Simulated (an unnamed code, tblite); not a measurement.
Forces on MgMe(CCH) (C₃H₄Mg) at its PBE-D4/def2-TZVP geometry. The state is a singlet with charge 0.

The xTB rows come from tblite. HSE06 is defined as in plane-wave codes, on full-range PBE exchange.

GFN1-xTB (tblite), largest force 2.03 eV/Å:

```xyz
8
positions Å, forces eV/Å
Mg   -0.003   -0.004   -0.009   -0.088    0.009   -0.220
C    -0.780    0.077   -1.941   -0.092    0.011   -0.230
H    -1.602    0.805   -2.018    0.241   -0.205    0.050
H    -1.178   -0.898   -2.262    0.123    0.271    0.118
H    -0.013    0.373   -2.675   -0.203   -0.084    0.233
C     0.756   -0.077    1.878    0.752   -0.071    1.886
C     1.210   -0.119    3.016   -0.599    0.057   -1.499
H     1.609   -0.157    4.012   -0.134    0.012   -0.337
```

GFN2-xTB (tblite), largest force 2.28 eV/Å:

```
Mg -0.075 0.005 -0.187
C -0.154 0.018 -0.383
H 0.236 -0.216 0.000
H 0.110 0.291 0.074
H -0.237 -0.087 0.196
C 0.846 -0.079 2.118
C -0.539 0.052 -1.350
H -0.186 0.017 -0.468
```

HSE06-D4/def2-TZVP (unnamed code), largest force 0.93 eV/Å:

```
Mg -0.006 0.002 -0.016
C -0.037 0.004 -0.092
H 0.162 -0.147 0.006
H 0.077 0.197 0.056
H -0.159 -0.060 0.139
C 0.343 -0.033 0.865
C -0.288 0.028 -0.723
H -0.093 0.008 -0.234
```

Wall time with 8 atoms in the input: unnamed code, 1.5 s on 4 threads, on Arm Neoverse V1. The hosts were shared with other jobs. The unnamed code was a development build.
